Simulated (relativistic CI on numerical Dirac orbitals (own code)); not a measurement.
Line list: Electric-dipole lines, At L

These numbers are calculated, not measured: Dirac-Coulomb-Breit CI, KLI orbitals optimised for each configuration, QED by a radiative potential, unscaled Slater integrals (own radial code, finite nucleus).

Configuration list (outside the closed core [Ar] 3d10): 4s²4p⁶, 4s²4p⁵4d, 4s²4p⁵4f, 4s4p⁶4d, 4s4p⁶4f, 4p⁶4d4f, 4s²4p⁵5s, 4s²4p⁵5p, 4s²4p⁵5d, 4s4p⁶5s, 4s²4p⁵5f, 4s4p⁶5p, 4s²4p⁵5g, 4s4p⁶5d, 4p⁶4f5s, 4s4p⁶5f, 4s²4p⁵6s, 4s²4p⁵6p, 4s4p⁶5g, 4s²4p⁵6d, 4s²4p⁵6f, 4p⁶4d², 4p⁵4d³, 4p⁵4d²4f, 4p⁵4d²5s, 4p⁵4d²5p, 4p⁶4f², 4p⁵4d4f², 4p⁵4f³, 4p⁵4f²5s, 4p⁵4f²5p, 4p⁶4d5s, 4p⁵4d4f5s, 4p⁵4d5s², 4p⁵4d5s5p. Double excitations out of closed p, d and f shells are left out; levels of such configurations are missing from the list, as are those of other unlisted configurations, and high levels can miss mixing partners. These lack a partner that the ground configuration has and come out too high: 4s²4p⁵5d, 4s²4p⁵5f, 4s²4p⁵5g, 4s²4p⁵6s, 4s²4p⁵6p.

```
λ vac (Å)               Lower                Upper   A (s⁻¹)  E lower (Ry)  E upper (Ry)
   10.572   4s²4p⁵4d ³F°3 [4]   4s²4p⁵5f ³G4 [119]  1.79e+13        14.501       100.699
   10.862   4s²4p⁵4d ³F°4 [6]   4s²4p⁵5f ³G5 [126]  2.00e+13        17.152       101.048
   10.872   4s²4p⁵4d ¹D°2 [7]   4s²4p⁵5f ¹F3 [130]  1.67e+13        17.389       101.207
   10.889  4s²4p⁵4d ³F°3 [13]   4s²4p⁵5f ³G4 [260]  1.99e+13        31.950       115.640
   10.918   4s²4p⁵4d ³D°3 [8]   4s²4p⁵5f ³F4 [134]  1.74e+13        17.880       101.342
   12.697   4s²4p⁵4f ³D2 [15]  4s²4p⁵5g ³F°3 [170]  2.64e+13        34.636       106.408
   12.733   4s²4p⁵4f ³G4 [16]  4s²4p⁵5g ³H°5 [171]  3.50e+13        34.853       106.419
   12.740   4s²4p⁵4f ³F3 [17]  4s²4p⁵5g ³G°4 [175]  2.71e+13        35.138       106.666
   12.829   4s²4p⁵4f ¹F3 [19]  4s²4p⁵5g ¹G°4 [176]  3.06e+13        35.697       106.730
   12.840   4s²4p⁵4f ³G5 [18]  4s²4p⁵5g ³H°6 [173]  3.61e+13        35.478       106.451
   12.876   4s²4p⁵4f ³F4 [20]  4s²4p⁵5g ³G°5 [177]  3.40e+13        36.107       106.879
   12.898   4s²4p⁵4f ¹D2 [21]  4s²4p⁵5g ¹F°3 [178]  3.08e+13        36.235       106.889
   29.828     4p⁶4d² ¹G4 [42]    4p⁵4d³ ¹G°4 [206]  6.10e+12        82.890       113.440
   29.854      4s²4p⁶ ¹S0 [1]   4s²4p⁵4d ¹P°1 [11]  5.37e+12         0.000        30.524
   35.732   4s²4p⁵4d ³F°3 [4]     4s4p⁶4d ³D2 [23]  2.20e+12        14.501        40.004
   35.940   4s²4p⁵4d ³F°4 [6]     4s4p⁶4d ³D3 [24]  1.97e+12        17.152        42.507
   35.964   4s²4p⁵4f ³G5 [18]    4s4p⁶4f ³F°4 [32]  2.05e+12        35.478        60.816
   44.776   4s²4p⁵4d ³F°3 [4]    4s²4p⁵4f ³G4 [16]  7.32e+11        14.501        34.853
   46.875      4s²4p⁶ ¹S0 [1]    4s²4p⁵4d ¹P°1 [9]  1.52e+12         0.000        19.440
   49.726   4s²4p⁵4d ³F°4 [6]    4s²4p⁵4f ³G5 [18]  5.74e+11        17.152        35.478
```

Terms are leading LS components. Brackets give the number of a level in order of energy, since labels repeat. The list gives strong lines, with weight on those to low levels, without lines whose two gauges differ by over a factor of 2.5, among the lowest 400 of 2891 levels, so that lines to higher ones, which can be the strongest, are missing. Levels whose partners in the same complex of configurations lie outside the list can be far off, and so can their lines. Rates are taken at the computed energies, electric ones in the length gauge.

At this charge energies of transitions that change n are usually good to better than 1 %, and those within a shell (Δn = 0) to a few per cent.

LS names give the leading component of a level, which can be under half, so a name can repeat, a term be missing and a line seem to break the LS rules.

The run behind this took 6.8 s of wall time on one thread of Arm Neoverse N1. The host was shared with other jobs, which can slow a run.
